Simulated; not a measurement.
adamantane-like cage (HSi)3(vinylSi)O6 (charge 0, multiplicity 1)

All values below come from CAM-B3LYP-D3(BJ)/def2-SVP // B3LYP-D3(BJ)/def2-SVP run with an electronic-structure code.

HOMO: -9.81 eV
dipole moment: 1.27 D
LUMO: 0.41 eV
HOMO–LUMO gap: 10.22 eV
total energy: -1688.7840 Ha
cost: very roughly 40 core-seconds

```xyz
18

Si     0.5195     0.5529     0.2411
Si     0.5703    -1.6507    -1.5972
Si    -1.4519     0.3512    -1.8352
Si    -1.5022    -1.4746     0.3644
O      1.4138    -0.5461    -0.6650
O     -0.4677     1.3163    -0.8863
O     -0.5195    -0.3858     1.1724
O     -2.3537    -0.5655    -0.7577
O     -0.4642    -2.4358    -0.5353
O     -0.4228    -0.7356    -2.5915
H      1.4385    -2.5681    -2.3381
H     -2.2781     1.1110    -2.7755
H     -2.3693    -2.2442     1.2591
C      1.5275     1.6919     1.2590
C      1.4072     1.7324     2.5930
H      2.2452     2.3546     0.7610
H      0.7007     1.0845     3.1224
H      2.0069     2.4113     3.2090
```
